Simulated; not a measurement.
Task: Species: Rn+. Configuration: [Xe] 4f13 5d10 6s2 6p6 (not the ground configuration). Calculated with a radial shooting solver on a logarithmic mesh with Libxc functionals: Dirac Kohn-Sham, PBE, spin-unpolarised, spherical densities, finite nucleus; open shells fill j = l - 1/2 first; Fermi nuclear charge, rms radius 5.6915 fm. Some entries of the table are withheld. Estimate them.

orbital  occ.  eigenvalue (Ry)  <r> (bohr)
1s1/2       2        -7231.385     0.01505
2s1/2       2        -1317.748     0.06254
2p1/2       2        -1268.615     0.05103
2p3/2       4        -1066.490     0.06046
3s1/2       2        -325.2336      0.1626
3p1/2       2        -302.7856      0.1532
3p3/2       4        -257.0700      0.1703
3d3/2       4        -220.3704      0.1475
3d5/2       6        -210.8017      0.1526
4s1/2       2        -79.30000      0.3557
4p1/2       2        -69.37431         (1)
4p3/2       4        -57.79153         (2)
4d3/2       4        -41.66771      0.3902
4d5/2       6        -39.49904      0.4010
4f5/2       6        -18.48849      0.3990
4f7/2       7        -17.95770      0.4046
5s1/2       2        -16.27247      0.7606
5p1/2       2              (3)      0.7994
5p3/2       4              (4)      0.8801
5d3/2       4         -4.80454       1.024
5d5/2       6         -4.45216       1.056
6s1/2       2              (5)       1.784
6p1/2       2         -1.51145       2.064
6p3/2       4         -1.18623       2.335

Result: 
(1) 4p1/2 <r> (bohr): 0.3553
(2) 4p3/2 <r> (bohr): 0.3900
(3) 5p1/2 eigenvalue (Ry): -12.61887
(4) 5p3/2 eigenvalue (Ry): -10.11412
(5) 6s1/2 eigenvalue (Ry): -2.42575

Run time: the run behind this took 0.3 s (wall time) on one thread of Intel Xeon Platinum 8259CL. The host was shared with other jobs.
